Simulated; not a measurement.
[Mn(NCS)6]2- (MnC₆S₆N₆²⁻). Total charge -2; quartet. Geometry PBE-D4/def2-SVP.

```xyz
19

Mn   -0.0023   -0.0014    0.0002
N     1.4284    1.1528   -0.5107
C     2.3194    1.8784   -0.8298
S     3.5325    2.8650   -1.2641
N    -1.4333   -1.1559    0.5111
C    -2.3234   -1.8824    0.8307
S    -3.5355   -2.8700    1.2654
N     1.2583   -1.2897    0.6261
C     2.0429   -2.0972    1.0193
S     3.1110   -3.1955    1.5542
N    -1.2630    1.2871   -0.6256
C    -2.0449    2.0978   -1.0177
S    -3.1098    3.1999   -1.5514
N     0.0315   -0.8083   -1.7286
C     0.0542   -1.3117   -2.8095
S     0.0848   -1.9969   -4.2802
N    -0.0347    0.8063    1.7286
C    -0.0481    1.3150    2.8071
S    -0.0679    2.0065    4.2751
```

Single mean-field runs in def2-TZVP are fitted with def2-universal-jkfit. A multiply charged anion in the gas phase is held together partly by the finite basis. At PBE-D4/def2-SVP the highest occupied level of the charge -2 quartet lies above zero (up to 0.18 eV). The electron is either unbound and held by the finite basis, or the level is raised by self-interaction error.

(1) Estimate the α-spin orbital energies around the gap (eV) with PBE-D4/def2-SVP, B97M-V/def2-TZVP, PBE0-D4/def2-SVP, PBE0-D4/def2-TZVP, BHLYP-D4/def2-TZVP.

Answers

(1) 
```
orbital  PBE-D4/def2-SVP  B97M-V/def2-TZVP  PBE0-D4/def2-SVP  PBE0-D4/def2-TZVP  BHLYP-D4/def2-TZVP
 HOMO−5             0.07             -0.77             -1.40              -1.68               -2.68
 HOMO−4             0.07             -0.77             -1.40              -1.68               -2.68
 HOMO−3             0.07             -0.77             -1.40              -1.68               -2.68
 HOMO−2             0.08             -0.55             -1.17              -1.46               -2.44
 HOMO−1             0.08             -0.55             -1.17              -1.46               -2.44
   HOMO             0.08             -0.55             -1.17              -1.46               -2.44
   LUMO             2.38              1.80              2.54               2.30                2.94
 LUMO+1             2.38              1.80              2.54               2.30                2.94
 LUMO+2             5.39              5.09              6.09               5.60                6.35
 LUMO+3             5.39              5.09              6.09               5.61                6.56
 LUMO+4             5.40              5.09              6.09               5.61                6.56
 LUMO+5             5.42              5.14              6.21               5.71                6.56
 β HOMO             0.18             -0.44             -1.01              -1.31               -2.30
 β LUMO             1.26              0.85              1.70               1.52                2.51
```

Wall time of the runs with 19 atoms in the input: PBE0-D4/def2-SVP single point, 8.1 s; PBE-D4/def2-SVP single point, 9.5 s; BHLYP-D4/def2-TZVP single point, 12 s; PBE0-D4/def2-TZVP single point, 13 s; B97M-V/def2-TZVP single point, 19 s. They ran on one NVIDIA H100 GPU, with 2 threads of AMD EPYC 7R13. Launch command: `dft run in.yaml --threads 2 --pin off --events-out ev --progress --plain --max-ram 32768MiB --backend cuda --devices 0, --max-vram 18GiB`. This isn't a like-for-like benchmark. The hosts and some GPUs were shared, so the times are rough. The program was a development build.
